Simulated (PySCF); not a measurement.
**One molecule, a ladder of functionals, a line**

Molecule: SMILES CC[Si@@H](O)[SeH], C2H8OSeSi.

Cartesian coordinates in Å; atom numbers follow the order of the lines, from 1:
```xyz
13

C    -1.655    0.279    1.006
C    -0.794    0.183   -0.252
Si    1.020   -0.065    0.107
O     1.108   -1.411    1.088
Se    2.176   -0.387   -1.849
H    -2.721    0.401    0.759
H    -1.553   -0.625    1.625
H    -1.363    1.139    1.630
H    -1.124   -0.658   -0.887
H    -0.888    1.088   -0.875
H     1.638    1.127    0.765
H     1.981   -1.796    1.207
H     3.258    0.523   -1.449
```

GIAO shieldings (ppm, equivalent atoms averaged) in PySCF 2.14.0 with density-fitted response routines on the PBE0-D3(BJ)/def2-SVP geometry, basis pcSseg-1, gas phase, non-relativistic:

```tsv
functional	exact exchange (%)	σ(Si3)	σ(O4)	σ(Se5)
BLYP	0	310.5	257.9	1959.4
BP86	0	319.7	260.8	2003.2
PBE	0	320.6	260.9	2008.8
B3LYP	20	325.1	267.7	2016.7
mPW1PW91	25	337.4	272.6	2068.0
BHandHLYP	50	347.3	279.0	2090.1
HF	100	387.2	292.8	2205.0
```

Question: Fit each shielding as a line in the percentage of exact exchange.

Answer: σ(Si3) = 316.1 + 0.69 x (rms 4.1 ppm); σ(O4) = 260.9 + 0.33 x (rms 1.9 ppm); σ(Se5) = 1990.8 + 2.13 x (rms 18.4 ppm). The functionals also differ in their semilocal parts, which the line can't hold; Hartree–Fock has no correlation at all.

Question: What does the line predict for PBE0 (25 %), and what does the run give?

Answer: σ(Si3): 333.4 predicted, 338.6 computed; σ(O4): 269.1 predicted, 272.6 computed; σ(Se5): 2044.0 predicted, 2076.1 computed ppm.

Time and hardware: 8 timed runs behind this (inputs of 13 atoms) took 13 to 32 s of wall time each (median 24 s), on one thread of Arm Neoverse N1. Among them: HF/pcSseg-1 NMR shielding, 13 s; BHandHLYP/pcSseg-1 NMR shielding, 23 s; PBE0/pcSseg-1 NMR shielding, 24 s; mPW1PW91/pcSseg-1 NMR shielding, 24 s; PBE/pcSseg-1 NMR shielding, 32 s; BP86/pcSseg-1 NMR shielding, 32 s. The times give a sense of scale, and aren't a controlled comparison. The hosts were shared with other jobs.
